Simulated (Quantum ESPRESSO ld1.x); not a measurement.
The run below uses ld1.x (Quantum ESPRESSO 7.5).

```
 &input
    zed=98.0,
    iswitch=1,
    rel=2,
    dft='REVPBE',
    config='[Rn] 5f7',
    rel_dist='energy',
    verbosity='high',
    lsmall=.true.,
    prefix='ld1',
    max_out_wfc=37,
    file_charge='ld1.rho',
 /
```

It prints (banner and zero overlaps left out):

```
     Program LD1 v.7.5 starts

     --------------------------- All-electron run ----------------------------

     dirac relativistic calculation

     atomic number is 98.00
     dft =REVPBE   lsd =0 sic =0 latt =0  beta=0.20 tr2=1.0E-14
     Exchange-correlation= REVPBE
                           (   1   4   4   4   0   0   0)
     mesh =2149 r(mesh) =  99.38811 a.u. xmin = -8.00 dx = 0.00800
     1 Ry =  13.60569312 eV, c = 137.03599908

     n l j   nl                  e(Ry)          e(Ha)          e(eV)
     Spin orbit split results
     1 0 0.5 1S 1( 2.00)   -9960.649452368   -4980.324726184-135521.5397546
     2 0 0.5 2S 1( 2.00)   -1910.054674424    -955.027337212 -25987.6177484
     2 1 0.5 2P 1( 2.00)   -1844.501470167    -922.250735083 -25095.7209680
     2 1 1.5 2P 1( 4.00)   -1456.949829396    -728.474914698 -19822.8122744
     3 0 0.5 3S 1( 2.00)    -495.266859284    -247.633429642  -6738.4489014
     3 1 0.5 3P 1( 2.00)    -465.681213113    -232.840606556  -6335.9156788
     3 1 1.5 3P 1( 4.00)    -374.889972155    -187.444986078  -5100.6379160
     4 0 0.5 4S 1( 2.00)    -134.262306631     -67.131153316  -1826.7317420
     4 1 0.5 4P 1( 2.00)    -120.728343498     -60.364171749  -1642.5927929
     4 1 1.5 4P 1( 4.00)     -96.304978839     -48.152489420  -1310.2959883
     3 2 1.5 3D 1( 4.00)    -329.673684617    -164.836842309  -4485.4389836
     3 2 2.5 3D 1( 6.00)    -311.994802976    -155.997401488  -4244.9055453
     5 0 0.5 5S 1( 2.00)     -34.279579623     -17.139789811   -466.3974407
     5 1 0.5 5P 1( 2.00)     -28.786385640     -14.393192820   -391.6587291
     5 1 1.5 5P 1( 4.00)     -22.558739319     -11.279369659   -306.9272844
     4 2 1.5 4D 1( 4.00)     -75.282750135     -37.641375067  -1024.2739958
     4 2 2.5 4D 1( 6.00)     -70.906915732     -35.453457866   -964.7377357
     6 0 0.5 6S 1( 2.00)      -8.500229219      -4.250114610   -115.6515102
     5 2 1.5 5D 1( 4.00)     -14.581829560      -7.290914780   -198.3958982
     5 2 2.5 5D 1( 6.00)     -13.647195634      -6.823597817   -185.6795558
     4 3 2.5 4F 1( 6.00)     -43.220268318     -21.610134159   -588.0417074
     4 3 3.5 4F 1( 8.00)     -42.020685464     -21.010342732   -571.7205512
     6 1 0.5 6P 1( 2.00)      -6.772079856      -3.386039928    -92.1388403
     6 1 1.5 6P 1( 4.00)      -5.604764049      -2.802382025    -76.2566997
     5 3 2.5 5F 1( 6.00)      -4.891092922      -2.445546461    -66.5467093
     5 3 3.5 5F 1( 1.00)      -4.747611582      -2.373805791    -64.5945463
     Averaged results
     1 0     1S 1( 2.00)   -9960.649452368   -4980.324726184-135521.5397546
     2 0     2S 1( 2.00)   -1910.054674424    -955.027337212 -25987.6177484
     2 1     2P 1( 6.00)   -1586.133709653    -793.066854826 -21580.4485056
     3 0     3S 1( 2.00)    -495.266859284    -247.633429642  -6738.4489014
     3 1     3P 1( 6.00)    -405.153719141    -202.576859571  -5512.3971703
     4 0     4S 1( 2.00)    -134.262306631     -67.131153316  -1826.7317420
     4 1     4P 1( 6.00)    -104.446100392     -52.223050196  -1421.0615898
     3 2     3D 1(10.00)    -319.066355632    -159.533177816  -4341.1189206
     5 0     5S 1( 2.00)     -34.279579623     -17.139789811   -466.3974407
     5 1     5P 1( 6.00)     -24.634621426     -12.317310713   -335.1710993
     4 2     4D 1(10.00)     -72.657249493     -36.328624746   -988.5522398
     6 0     6S 1( 2.00)      -8.500229219      -4.250114610   -115.6515102
     5 2     5D 1(10.00)     -14.021049205      -7.010524602   -190.7660927
     4 3     4F 1(14.00)     -42.534792401     -21.267396201   -578.7153325
     6 1     6P 1( 6.00)      -5.993869318      -2.996934659    -81.5507466
     5 3     5F 1( 7.00)      -4.809103585      -2.404551793    -65.4311876

     final scf error:  4.3E-15 reached in  40 iterations

     Etot =  -66209.658804 Ry,  -33104.829402 Ha, -900828.299465 eV

     Ekin =   84590.584755 Ry,   42295.292377 Ha, 1150913.537265 eV
     Encl = -173733.573910 Ry,  -86866.786955 Ha,-2363765.691780 eV
     Eh   =   24009.481020 Ry,   12004.740510 Ha,  326665.630796 eV
     Exc  =   -1076.150668 Ry,    -538.075334 Ha,  -14641.775746 eV

     normalization and overlap integrals

     s(1S/1S) =  1.000000  <r> =   0.0124  <r2> =    0.0002  r(max) =   0.0072
     LC norm =  0.85143492 + SC norm =  0.14856508 =  1.00000000
     s(2S/2S) =  1.000000  <r> =   0.0511  <r2> =    0.0032  r(max) =   0.0438
     LC norm =  0.96454760 + SC norm =  0.03545240 =  1.00000000
     s(2P/2P) =  1.000000  <r> =   0.0410  <r2> =    0.0022  r(max) =   0.0315
     LC norm =  0.96443806 + SC norm =  0.03556194 =  1.00000000
     s(2P/2P) =  1.000000  <r> =   0.0521  <r2> =    0.0033  r(max) =   0.0404
     LC norm =  0.97080128 + SC norm =  0.02919872 =  1.00000000
     s(3S/3S) =  1.000000  <r> =   0.1334  <r2> =    0.0205  r(max) =   0.1238
     LC norm =  0.98772793 + SC norm =  0.01227207 =  1.00000000
     s(3P/3P) =  1.000000  <r> =   0.1249  <r2> =    0.0184  r(max) =   0.1152
     LC norm =  0.98778094 + SC norm =  0.01221906 =  1.00000000
     s(3P/3P) =  1.000000  <r> =   0.1448  <r2> =    0.0244  r(max) =   0.1341
     LC norm =  0.98966043 + SC norm =  0.01033957 =  1.00000000
     s(4S/4S) =  1.000000  <r> =   0.2883  <r2> =    0.0940  r(max) =   0.2756
     LC norm =  0.99543620 + SC norm =  0.00456380 =  1.00000000
     s(4P/4P) =  1.000000  <r> =   0.2858  <r2> =    0.0931  r(max) =   0.2712
     LC norm =  0.99554501 + SC norm =  0.00445499 =  1.00000000
     s(4P/4P) =  1.000000  <r> =   0.3239  <r2> =    0.1192  r(max) =   0.3082
     LC norm =  0.99626641 + SC norm =  0.00373359 =  1.00000000
     s(3D/3D) =  1.000000  <r> =   0.1244  <r2> =    0.0182  r(max) =   0.1030
     LC norm =  0.98976508 + SC norm =  0.01023492 =  1.00000000
     s(3D/3D) =  1.000000  <r> =   0.1301  <r2> =    0.0197  r(max) =   0.1072
     LC norm =  0.99021332 + SC norm =  0.00978668 =  1.00000000
     s(5S/5S) =  1.000000  <r> =   0.5889  <r2> =    0.3878  r(max) =   0.5661
     LC norm =  0.99843940 + SC norm =  0.00156060 =  1.00000000
     s(5P/5P) =  1.000000  <r> =   0.6080  <r2> =    0.4152  r(max) =   0.5752
     LC norm =  0.99854309 + SC norm =  0.00145691 =  1.00000000
     s(5P/5P) =  1.000000  <r> =   0.6875  <r2> =    0.5304  r(max) =   0.6486
     LC norm =  0.99880678 + SC norm =  0.00119322 =  1.00000000
     s(4D/4D) =  1.000000  <r> =   0.3182  <r2> =    0.1166  r(max) =   0.2961
     LC norm =  0.99648265 + SC norm =  0.00351735 =  1.00000000
     s(4D/4D) =  1.000000  <r> =   0.3292  <r2> =    0.1246  r(max) =   0.3058
     LC norm =  0.99665023 + SC norm =  0.00334977 =  1.00000000
     s(6S/6S) =  1.000000  <r> =   1.2548  <r2> =    1.7524  r(max) =   1.1724
     LC norm =  0.99958753 + SC norm =  0.00041247 =  1.00000000
     s(5D/5D) =  1.000000  <r> =   0.7526  <r2> =    0.6424  r(max) =   0.6914
     LC norm =  0.99901397 + SC norm =  0.00098603 =  1.00000000
     s(5D/5D) =  1.000000  <r> =   0.7792  <r2> =    0.6885  r(max) =   0.7139
     LC norm =  0.99907109 + SC norm =  0.00092891 =  1.00000000
     s(4F/4F) =  1.000000  <r> =   0.3131  <r2> =    0.1141  r(max) =   0.2564
     LC norm =  0.99699237 + SC norm =  0.00300763 =  1.00000000
     s(4F/4F) =  1.000000  <r> =   0.3184  <r2> =    0.1179  r(max) =   0.2605
     LC norm =  0.99706148 + SC norm =  0.00293852 =  1.00000000
     s(6P/6P) =  1.000000  <r> =   1.3686  <r2> =    2.0912  r(max) =   1.2599
     LC norm =  0.99965445 + SC norm =  0.00034555 =  1.00000000
     s(6P/6P) =  1.000000  <r> =   1.5654  <r2> =    2.7315  r(max) =   1.4319
     LC norm =  0.99973298 + SC norm =  0.00026702 =  1.00000000
     s(5F/5F) =  1.000000  <r> =   1.0377  <r2> =    1.2694  r(max) =   0.8445
     LC norm =  0.99946354 + SC norm =  0.00053646 =  1.00000000
     s(5F/5F) =  1.000000  <r> =   1.0597  <r2> =    1.3245  r(max) =   0.8582
     LC norm =  0.99948364 + SC norm =  0.00051636 =  1.00000000

     LC charge = 92.11870742 + SC charge =  0.88129258 = 93.00000000

     ------------------------ End of All-electron run ------------------------
```

Run on one thread of a shared host, so times are rough (Intel(R) Xeon(R) Processor @ 2.60GHz): 1 s of CPU time, 1.1 s wall, 40 iterations on 2149 mesh points.
